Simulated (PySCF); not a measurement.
Structure problem from calculated spectra and properties.

Formula: C5H8O2.

| Property | Result |
| --- | --- |
| Rotational structure | rotational constants A, B, C: 6.340, 1.978, 1.978 GHz [GFN2-xTB] |
| UV, first state | lowest singlet excitation: 6.64 eV (187 nm, f = 0.001 summed over 2 states within 0.01 eV) [TDDFT PBE0/def2-SVPD] |
| 1H NMR | chemical shifts (computed TMS as zero) by class: 4.82 (8 H) ppm [GIAO PBE0/pcSseg-1] |
| Dipole | 0.00 D by symmetry (numerical residue 0.01 D) [PBE0/def2-SVPD] |
| Triplet | lowest triplet excitation (Tamm–Dancoff): 6.35 eV [TDA PBE0/def2-SVPD] |
| NMR, other nuclei | isotropic shieldings of nuclei other than C and H, by class: 337 (2 O) ppm [GIAO PBE0/pcSseg-1] |
| 13C NMR | chemical shifts (computed TMS as zero) by class: 82.9 (4 C), 44.7 (1 C) ppm [GIAO PBE0/pcSseg-1] |
| Polarisability | 61.9 au [PBE0/def2-SVPD] |

Electronic properties: PySCF, gas phase, density fitting. Levels stand in brackets. Isolated species at its GFN2-xTB geometry, gas phase. NMR values are class means; diastereotopic atoms form classes of their own.

Q: Propose a structure and show how it fits.

A: Numbering: `[CH2:1]1[O:2][CH2:3][C:4]12[CH2:5][O:6][CH2:7]2`. Its formula, C5H8O2, gives 2 degrees of unsaturation: 2 rings and 0 π bonds in the structure found. 5 carbons fall into 2 classes; from least to most shielded: ring sp3 carbon bound to oxygen [C1/C3/C5/C7] (82.9 ppm, 4 C), sp3 carbon at a ring junction [C4] (44.7 ppm). All hydrogens form one class (4.82 ppm): methylene hydrogen. The other shieldings belong to: 337 ppm, cyclic ether oxygen [O2/O6]. The vanishing dipole is forced by symmetry. The optimised geometry has point group D2d and is a prolate symmetric top. Structure: `C1OCC12COC2`. Computed isomers that give other values at the same levels: `C=CCOC(C)=O` (13C chemical shifts (computed TMS as zero) by class: 175.5 (1 C), 141.9 (1 C), 127.9 (1 C), 69.7 (1 C), 23.0 (1 C) ppm); `C=COCCC=O` (rotational constant A: 8.828 GHz; this holds for the one conformer computed); `C=CCC(=O)OC` (13C chemical shifts (computed TMS as zero) by class: 177.2 (1 C), 142.3 (1 C), 123.6 (1 C), 53.1 (1 C), 46.3 (1 C) ppm). The assignments are read from this structure; whether some other isomer fits the data as well wasn't checked.

Run times: 5 timed runs behind this (inputs of 15 atoms) needed 17 to 59 s of wall time each (median 27 s), on one thread of Arm Neoverse N1 or Arm Neoverse V1 (where recorded). For example: PBE0/pcSseg-1 NMR shielding (3 runs), 17 to 27 s each; TDDFT PBE0/def2-SVPD, 34 s. Each time covers all that its run computed. Some hosts were shared with other jobs, which can slow a run.
